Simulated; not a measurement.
The numbers below are computed, except where a source is named.
Valence configurations of Np II (all share [Rn]). Level of theory: Dirac Kohn-Sham, BLYP, spin-unpolarised, spherical densities, finite nucleus; open shells are shared between the two j in proportion to 2j + 1; Fermi nuclear charge, rms radius 5.7436 fm (a radial shooting solver on a logarithmic mesh with Libxc functionals). Energies are relative to 5f4 6d1 7s1; eigenvalues in eV.

| valence | E (eV) | e(5f5/2) | e(5f7/2) | e(6d3/2) | e(6d5/2) | e(7p1/2) |
|---|---|---|---|---|---|---|
| 5f5 7s1 | -1.235 | -7.620 | -6.737 | - | - | - |
| 5f4 6d1 7s1 | 0.000 | -10.624 | -9.655 | -8.172 | -7.566 | - |
| 5f4 6d1.5 7s0.5 | 0.836 | -10.039 | -9.074 | -7.788 | -7.203 | - |
| 5f5 6d1 | 0.857 | -6.686 | -5.812 | -6.510 | -6.039 | - |
| 5f4 6d0.5 7s1 7p0.5 | 1.276 | -11.902 | -10.927 | -9.109 | -8.461 | -6.653 |
| 5f3.5 6d1.5 7s1 | 1.410 | -12.275 | -11.264 | -8.702 | -8.043 | - |
| 5f4 6d2 | 1.726 | -9.490 | -8.529 | -7.427 | -6.864 | - |
| 5f3.5 6d1 7s1 7p0.5 | 2.871 | -13.588 | -12.571 | -9.660 | -8.960 | -6.823 |
| 5f2 6d3 7s1 | 9.262 | -17.608 | -16.473 | -10.288 | -9.467 | - |
| 5f2 6d1 7s1 7p2 | 19.029 | -23.296 | -22.138 | -14.360 | -13.370 | -8.816 |

NIST lists [Rn] 5f4 6d1 7s1 as the ground configuration; this level of theory puts 5f5 7s1 lower, by 1.235 eV. The energies are those of spherical spin-averaged densities, not of single terms.

Cost: 10 timed runs behind this took 0.2 to 0.23 s of wall time each (median 0.21 s), on one thread (processor not recorded).
